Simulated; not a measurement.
Species: S IV. Configuration: [He] 2s2 2p4 3s2 3p1 4f2 (not the ground configuration). All-electron calculation, scalar-relativistic Kohn-Sham, AM05, spin-polarised, spherical densities, finite nucleus; open shells are filled with parallel spins first; Fermi nuclear charge, rms radius 3.2611 fm. Program: a radial shooting solver on a logarithmic mesh with Libxc functionals.

Unscreened Slater integrals over Kohn-Sham orbitals (hartree). They are taken over the spin-up orbitals. Empty in this configuration: 3d.

integral        value
F0(4f,4f)     0.25405
F2(4f,4f)     0.13677
F4(4f,4f)    0.089928
F6(4f,4f)    0.066046
F0(4f,3p)     0.31894
F2(4f,3p)    0.087570
G2(4f,3p)    0.046551
G4(4f,3p)    0.030616
F0(4f,3s)     0.31979
G3(4f,3s)    0.032992
F0(4f,2p)     0.32403
F2(4f,2p)    0.011714
G2(4f,2p)  0.00072810
G4(4f,2p)  0.00046713
F0(4f,3d)     0.31790
F2(4f,3d)    0.087580
F4(4f,3d)    0.043378
G1(4f,3d)    0.068362
G3(4f,3d)    0.040196
G5(4f,3d)    0.027801
F0(3p,3p)     0.66713
F2(3p,3p)     0.34037
F0(3p,3s)     0.67763
G1(3p,3s)     0.45360
F0(3p,2p)     0.89503
F2(3p,2p)     0.18944
G0(3p,2p)    0.076406
G2(3p,2p)    0.079771
F0(3p,3d)     0.65946
F2(3p,3d)     0.32776
G1(3p,3d)     0.39503
G3(3p,3d)     0.24937
F0(3s,3s)     0.68924
F0(3s,2p)     0.90799
G1(3s,2p)    0.080175
F0(3s,3d)     0.67075
G2(3s,3d)     0.31017
F0(2p,2p)      2.2372
F2(2p,2p)      1.0498
F0(2p,3d)     0.86703
F2(2p,3d)     0.18832
G1(2p,3d)     0.14475
G3(2p,3d)    0.082254
F0(3d,3d)     0.65790
F2(3d,3d)     0.32886
F4(3d,3d)     0.21018

Derived for the open shells (J is the average intra-shell exchange parameter used in DFT+U). 2p: J = F2/5 = 0.2100 hartree; in LS coupling 1D lies 6 F2/25 = 0.2520 hartree above 3P. 3p: J = F2/5 = 0.06807 hartree. 4f: F4/F2 = 0.658, F6/F2 = 0.483, J = (286 F2 + 195 F4 + 250 F6)/6435 = 0.01137 hartree.

The calculation behind this took 0.11 s of wall time on one thread (processor not recorded).
